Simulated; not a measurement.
A geometry optimisation was started from the structure below. SiI3, start shape: T-shaped.

```xyz
4

Si    -0.6606     0.0000     0.0000
I     -0.6606     0.0000     2.6422
I     -0.6606     0.0000    -2.6422
I      1.9817     0.0000     0.0000
```
Charge 0, spin multiplicity 2.

Question: What does the optimisation end at, by PBE0-D3(BJ)/def2-TZVP with def2 ECPs, unrestricted?

Answer: After 9 energy evaluations the energy has fallen by 14.9 kcal/mol and the intended bonds are there, in a shape that is trigonal planar. The end point (D3h): first-order saddle, 603i cm⁻¹. The lowest imaginary mode moves mainly Si1.
Displaced along the imaginary mode, the structure relaxes by a further 18.9 kcal/mol and now the bonds are those of the previous point, in a shape that is pyramidal, angles summing to 332° (now against before: I–Si 2.44 against 2.51 Å; sorted bond angles differing by up to 9°, perhaps another electronic state). The end point (C3v): minimum.

Final distances Si1–I2 2.443 Å, Si1–I3 2.443 Å, Si1–I4 2.443 Å; angles at Si1 111, 111, 111°.

At the end point <S²> = 0.76. Spin–orbit coupling is left out, which matters for heavy atoms. Bonds are judged by distance (1.2 times the sum of covalent radii, 1.32 for bridging hydrogen, 1.5 where pieces are held stiffly; atoms across a flat four-ring of two O, N, S or halogen bridges, and doubly bridged s-block atoms, are not joined).
